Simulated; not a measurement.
Consider the redistribution: `[CH3][GeH2][CH]=N` + `BO[CH2][AlH2]` → `[CH3][GeH2][CH2][AlH2]` + `BOC=N`.

Isolated molecules relaxed with PBE0-D4/def2-TZVP; ΔE leaves out vibrations. CBS: MP2 limit from def2 TZ/QZ plus the TZ coupled-cluster correction, frozen cores. Functionals use def2-TZVPP. For Ge outer-core shells are correlated without core-valence functions, which leaves a few kJ/mol of doubt a bond. Scalar relativity is left out up to krypton. Each species was taken in one conformer, which may not be the lowest.

| level | ΔE (kcal/mol) |
| --- | --- |
| r2SCAN-D4 | -25.0 |
| ωB97X-V | -22.8 |
| PBE | -22.4 |
| HF/def2-TZVPP | -21.6 |
| SCS-MP2/def2-TZVPP | -22.6 |
| CCSD/def2-TZVPP | -22.4 |
| HF/def2-QZVPP | -21.4 |
| MP2/CBS(def2) | -24.9 |

Task: What does CCSD(T)/CBS give? (Best estimate.)

Result: The calculation gave: -22.9 kcal/mol. The listed levels differ from it by -2.1, 0.1, 0.5, 1.3, 0.3, 0.5, 1.5, -2.0 kcal/mol.

Largest T1 diagnostic among the species: 0.015.

In def2-TZVPP, CCSD(T) changes the Hartree–Fock value by −1.2 kcal/mol (the triples alone add −0.4 kcal/mol) and MP2 changes it by −3.2 kcal/mol. From PBE to PBE0 (25 % exact exchange), in def2-TZVPP and without D4, ΔE moves by −1.7 kcal/mol.

CCSD(T)/CBS has its own doubt, a few kJ/mol and more with outer-core shells, so smaller differences from it don't rank the levels.

Wall times of runs on species here (8 to 13 atoms): PBE0-D4/def2-TZVPP single point (4 runs), 2 to 4.3 s each; wB97X-V/def2-TZVPP single point (4 runs), 6.5 to 11 s each; PBE0-D4/def2-TZVP relaxation (4 runs), 19 s to 3.3 min each; CCSD(T)/def2-TZVPP single point (4 runs), 41 s to 4.4 min each. They ran on 2 to 4 threads of Arm Neoverse V1 or Intel Xeon Platinum 8259CL. The hosts were shared, and the program was a development build.
